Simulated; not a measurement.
All-electron atom: Bh13+ in [Rn] 5f8 (the NIST ground configuration). Method: non-relativistic Kohn-Sham, TPSS, spin-polarised, spherical densities, point nucleus; open shells are filled with parallel spins first (spin-orbit coupling, left out, can overturn this in heavy ions); meta-GGA in the generalised Kohn-Sham scheme; relativity is left out, which matters for an element this heavy; computed with a radial shooting solver on a logarithmic mesh with Libxc functionals. Some entries of the table are withheld. Estimate them.

| orbital | occ. | eigenvalue (eV) | <1/r> (bohr^-1) |
|---|---|---|---|
| 1s down | 1 | -137794.4 | 106.5 |
| 1s up | 1 | -137794.4 | 106.5 |
| 2s up | 1 | -24860.23 | 25.40 |
| 2s down | 1 | -24860.11 | 25.40 |
| 2p up | 3 | -24175.37 | 25.45 |
| 2p down | 3 | -24175.30 | 25.45 |
| 3s up | 1 | -6785.700 | 10.14 |
| 3s down | 1 | -6783.544 | 10.14 |
| 3p up | 3 | -6440.530 | 10.11 |
| 3p down | 3 | -6438.553 | 10.12 |
| 3d up | 5 | -5797.633 | 10.08 |
| 3d down | 5 | -5796.160 | 10.08 |
| 4s up | 1 | -2047.723 | 4.742 |
| 4s down | 1 | -2047.173 | 4.743 |
| 4p up | 3 | -1879.812 | 4.673 |
| 4p down | 3 | -1879.152 | 4.674 |
| 4d up | 5 | -1565.494 | 4.544 |
| 4d down | 5 | -1564.553 | 4.545 |
| 4f up | 7 | -1125.004 | 4.359 |
| 4f down | 7 | -1123.312 | 4.359 |
| 5s up | 1 | -667.3475 | 2.335 |
| 5s down | 1 | -661.5106 | 2.339 |
| 5p up | 3 | -594.8041 | 2.258 |
| 5p down | 3 | -588.8523 | 2.261 |
| 5d up | 5 | -463.4954 | 2.095 |
| 5d down | 5 | -457.3926 | 2.096 |
| 5f up | 7 | -296.0761 | 1.803 |
| 5f down | 1 | -290.0942 | 1.797 |
| 6s up | 1 | -267.9196 | 1.171 |
| 6s down | 1 | -265.5497 | 1.159 |
| 6p up | 3 | -240.1449 | (1) |
| 6p down | 3 | -238.1358 | (2) |

Answer. 
(1) 6p up <1/r> (bohr^-1): 1.110
(2) 6p down <1/r> (bohr^-1): 1.098

Time and hardware: the calculation behind this took 0.23 s (wall time) on one thread (processor not recorded).
